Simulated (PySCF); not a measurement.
# Correlation energy of Ti²⁺ (titanium, charge +2)

[Ar] 3d1 4p1, one real determinant (an excited configuration). Computed with PySCF 2.14 in x2c-QZVPPall, with the spin-free X2C one-electron Hamiltonian (Gaussian nucleus). Frozen: [Ar]; 2 electrons correlated.

With two correlated electrons CCSD is exact within the correlated space (frozen core and kept virtual orbitals).

```json
{"level": "CCSD", "correlation energy (mhartree)": "-2.92"}
```

Diagnostics: T1 = 0.0023, D1 = 0.0042, largest double amplitude 0.062.

The real determinant used has ⟨L²⟩ near 8 against 12 for a pure F term, so it mixes terms.

Cost of the coupled-cluster step: roughly 23 core-seconds, for 2 correlated electrons.

The reference is one real determinant that mixes LS terms of this configuration.
